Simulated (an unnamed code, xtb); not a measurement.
One start relaxed at several levels (xtb for GFN2-xTB, else the unnamed code in def2-TZVP; the unnamed code runs restricted): C2H11NSi2 (intended: SMILES C[SiH2][SiH2]CN), every atom displaced at random, sigma 0.30 A.

```xyz
16

C     -0.4883    -2.0056     2.4071
Si     0.0385    -1.9332     0.0933
Si    -0.0719     1.1002     0.7477
C      0.3742     1.3519    -1.6617
N     -1.0600     1.4883    -1.8322
H     -0.9056    -3.4644     1.6225
H      0.7178    -2.2184     2.0414
H     -0.9752    -1.4076     2.8607
H     -1.3042    -1.0976    -0.8591
H      1.3065    -1.6692    -0.4955
H     -0.6157     1.7796     1.6644
H      1.4814     1.0289     1.1195
H      1.1252     2.8232    -1.3283
H      1.4520     1.3723    -1.8519
H      0.0273     2.1446    -2.4198
H     -1.1020     0.7069    -2.1081
```
Charge 0, spin multiplicity 1.

Bonds are judged by distance (1.2 times the sum of covalent radii, 1.32 for bridging hydrogen, 1.5 where pieces are held stiffly; atoms across a flat four-ring of two O, N, S or halogen bridges, and doubly bridged s-block atoms, are not joined).

```
level         first stationary point  lowering from it (kcal/mol)  final structure  point group  C–N bonds (Å)  C–Si bonds (Å)  Si–Si bonds (Å)  lowest mode (cm⁻¹)  rough cost (core-s, shared machine)
------------  ----------------------  ---------------------------  ---------------  -----------  -------------  --------------  ---------------  ------------------  -----------------------------------
GFN2-xTB                     minimum                          0.0       same bonds           C1          1.459  1.899 to 1.910            2.318                  21                                    -
PBE                          minimum                          0.0       same bonds           C1          1.470  1.890 to 1.906            2.356                  35                                  700
B3LYP (VWN5)                 minimum                          0.0       same bonds           C1          1.469  1.886 to 1.901            2.358                  35                                 1000
```

GFN2-xTB: Another start of this set ends 5.66 kcal/mol lower at this level (NCC[SiH2][SiH3]; C1).
B3LYP (VWN5): Another start of this set ends 0.47 kcal/mol lower at this level (NC[SiH2]C[SiH3]; C1).
